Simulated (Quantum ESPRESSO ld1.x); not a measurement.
ld1.x (Quantum ESPRESSO 7.5) input

```
 &input
    zed=97.0,
    iswitch=1,
    rel=1,
    dft='PBE',
    config='[Rn] 5f6.5 7p2',
    verbosity='high',
    prefix='ld1',
    max_out_wfc=37,
    file_charge='ld1.rho',
 /
```

Command: `OMP_NUM_THREADS=1 ld1.x < ld1.in > ld1.out`

It prints (banner and zero overlaps left out):

```
     Program LD1 v.7.5 starts

     --------------------------- All-electron run ----------------------------

     scalar relativistic calculation

     atomic number is 97.00
     dft =PBE   lsd =0 sic =0 latt =0  beta=0.20 tr2=1.0E-14
     Exchange-correlation= PBE
                           (   1   4   3   4   0   0   0)
     mesh =2149 r(mesh) = 100.41273 a.u. xmin = -8.00 dx = 0.00800
     1 Ry =  13.60569312 eV, c = 137.03599908

     n l     nl                  e(Ry)          e(Ha)          e(eV)
     1 0     1S 1( 2.00)   -9732.054835170   -4866.027417585-132411.3515435
     2 0     2S 1( 2.00)   -1859.753753628    -929.876876814 -25303.2388562
     2 1     2P 1( 6.00)   -1512.513264371    -756.256632185 -20578.7913195
     3 0     3S 1( 2.00)    -479.618135931    -239.809067966  -6525.5371737
     3 1     3P 1( 6.00)    -384.530526851    -192.265263426  -5231.8043448
     4 0     4S 1( 2.00)    -128.077522391     -64.038761196  -1742.5834656
     4 1     4P 1( 6.00)     -97.119119402     -48.559559701  -1321.3729350
     3 2     3D 1(10.00)    -309.295595163    -154.647797581  -4208.1809521
     5 0     5S 1( 2.00)     -31.297407614     -15.648703807   -425.8229235
     5 1     5P 1( 6.00)     -21.472195767     -10.736097884   -292.1441063
     4 2     4D 1(10.00)     -68.487599431     -34.243799715   -931.8212606
     6 0     6S 1( 2.00)      -6.574311402      -3.287155701    -89.4480634
     5 2     5D 1(10.00)     -11.800527061      -5.900263531   -160.5543499
     4 3     4F 1(14.00)     -38.991437409     -19.495718704   -530.5055318
     6 1     6P 1( 6.00)      -4.103691226      -2.051845613    -55.8335635
     5 3     5F 1( 6.50)      -2.928754161      -1.464377080    -39.8477303
     7 1     7P 1( 2.00)      -1.272426328      -0.636213164    -17.3122421

     final scf error:  4.8E-15 reached in  26 iterations

     Etot =  -64150.303645 Ry,  -32075.151823 Ha, -872809.345144 eV

     Ekin =   77492.003053 Ry,   38746.001526 Ha, 1054332.413020 eV
     Encl = -164019.731945 Ry,  -82009.865972 Ha,-2231602.138958 eV
     Eh   =   23414.576792 Ry,   11707.288396 Ha,  318571.546434 eV
     Exc  =   -1037.151545 Ry,    -518.575772 Ha,  -14111.165640 eV
```

Run on one thread of a shared host, so times are rough (Intel(R) Xeon(R) Processor @ 2.60GHz): 0.7 s of CPU time, 0.72 s wall, 26 iterations on 2149 mesh points.
